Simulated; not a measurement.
Be porphine (C₂₀H₁₂BeN₄), relaxed as a singlet with RKS PBE-D4/def2-SVP, starting from the force-field geometry. Force threshold 0.03 eV/Å.

Single mean-field runs in def2-SVP are fitted with def2-universal-jkfit.

Start:

```xyz
37

C     1.104   -3.002    2.875
C     1.935   -3.379    1.782
C     1.709   -2.519    0.730
C     2.319   -2.563   -0.533
C     2.096   -1.677   -1.588
C     2.711   -1.732   -2.856
C     2.213   -0.667   -3.610
C     1.288    0.034   -2.850
C     0.568    1.176   -3.250
C    -0.406    1.879   -2.481
C    -1.102    2.995   -2.861
C    -1.919    3.386   -1.800
C    -1.709    2.505   -0.745
C    -2.306    2.568    0.525
C    -2.115    1.686    1.594
C    -2.705    1.724    2.864
C    -2.205    0.684    3.605
C    -1.279   -0.023    2.845
C    -0.529   -1.156    3.249
C     0.370   -1.880    2.478
N     0.741   -1.573    1.152
N    -1.213    0.576    1.578
N    -0.755    1.591   -1.136
N     1.215   -0.597   -1.594
H     1.066   -3.489    3.826
H     2.603   -4.215    1.823
H     3.037   -3.361   -0.685
H     3.452   -2.450   -3.185
H     2.490   -0.449   -4.646
H     0.722    1.510   -4.261
H    -1.068    3.481   -3.818
H    -2.605    4.240   -1.823
H    -3.050    3.352    0.685
H    -3.466    2.456    3.180
H    -2.491    0.441    4.640
H    -0.720   -1.547    4.268
Be    0.003   -0.005    0.024
```

| step | energy (eV) | largest force component (eV/Å) | SCF passes |
| --- | --- | --- | --- |
| 1 | -27246.5678 | 3.574 | 25 |
| 2 | -27248.0138 | 1.599 | 22 |
| 3 | -27248.1596 | 0.575 | 21 |
| 4 | -27248.2205 | 0.108 | 21 |
| 5 | -27248.2213 | 0.012 | 16 |

Force components are those of the run's own axes.

End:

```xyz
37

C     1.105   -2.972    2.835
C     1.899   -3.359    1.790
C     1.637   -2.428    0.719
C     2.268   -2.506   -0.514
C     2.023   -1.613   -1.548
C     2.684   -1.700   -2.827
C     2.195   -0.668   -3.581
C     1.245    0.026   -2.745
C     0.538    1.139   -3.178
C    -0.377    1.812   -2.380
C    -1.108    2.969   -2.837
C    -1.904    3.355   -1.793
C    -1.641    2.424   -0.721
C    -2.271    2.503    0.513
C    -2.022    1.614    1.548
C    -2.681    1.703    2.829
C    -2.189    0.673    3.584
C    -1.241   -0.023    2.747
C    -0.536   -1.137    3.179
C     0.376   -1.812    2.380
N     0.698   -1.470    1.075
N    -1.131    0.552    1.489
N    -0.700    1.469   -1.076
N     1.133   -0.551   -1.489
H     1.007   -3.416    3.833
H     2.605   -4.196    1.729
H     2.997   -3.311   -0.679
H     3.426   -2.462   -3.094
H     2.441   -0.385   -4.612
H     0.712    1.506   -4.199
H    -1.010    3.414   -3.835
H    -2.612    4.190   -1.732
H    -3.001    3.307    0.677
H    -3.423    2.465    3.096
H    -2.433    0.392    4.615
H    -0.708   -1.503    4.200
Be    0.000    0.000    0.001
```

By distances, no bond broke or formed. The bond that changes most is N23–Be37, from 2.11 to 1.95 Å (atoms count from 1).

No frequencies were taken in this run, so the end may be a saddle point.

Hardware: 2 threads of AMD EPYC 7R13 on a shared host and a share (18 GiB) of an NVIDIA H100 80GB HBM3. Wall time 14 s.
